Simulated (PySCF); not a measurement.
AlH6NO3, neutral, multiplicity 1. Atoms are numbered in the order given.

```xyz
11

Al     0.0000     0.0000     0.2489
O      0.3718     1.6875     0.5071
H     -0.1628     2.1855     1.1438
O      1.2755    -1.1658     0.5071
H      1.9741    -0.9518     1.1438
O     -1.6473    -0.5217     0.5071
H     -1.8114    -1.2337     1.1438
N      0.0000     0.0000    -1.7789
H      0.7193    -0.6474    -2.1282
H      0.2010     0.9466    -2.1282
H     -0.9203    -0.2992    -2.1282
```

Coordinates come from a PBE-D3(BJ)/def2-SVP optimisation. The structure was generated by enumeration; whether it is a known compound was not checked. One conformer was computed; it need not be the lowest.

These are PBE-D3(BJ)/def2-SVP run with PySCF values and carry that method's errors.

Frequencies are harmonic and unscaled.

Modes within 1.5 cm⁻¹ of each other (mostly degenerate sets) share a row, with their intensities summed.

Computed vibrational spectrum:
```
mode   ν (cm⁻¹)  IR (km/mol)  moving atoms (share of kinetic energy)
-----  --------  -----------  --------------------------------------
1–2          39         61.4                  O 51 %, H 33 %, N 15 %
3           162          0.2                                  H 98 %
4–5         174        111.5                 H 61 %, O 22 %, Al 11 %
6           226        181.7                  H 42 %, O 35 %, N 15 %
7–8         243         17.0                          O 49 %, H 43 %
9           296          8.9                 H 69 %, Al 14 %, O 11 %
10          469         37.2                 N 42 %, Al 36 %, H 20 %
11–12       587         28.3                  H 72 %, N 15 %, O 12 %
13          608          0.1                          O 66 %, H 33 %
14–15       628        434.4                          H 78 %, O 17 %
16          684         61.0                 H 48 %, O 38 %, Al 14 %
17–18       854        301.2                  Al 50 %, O 40 %, H 9 %
19         1110        228.6                          H 80 %, N 19 %
20–21      1565         43.2                                  H 95 %
22         3386          9.8                                  H 98 %
23–24      3522        104.4                           H 92 %, N 8 %
25–27      3815        114.4                                  H 94 %
```
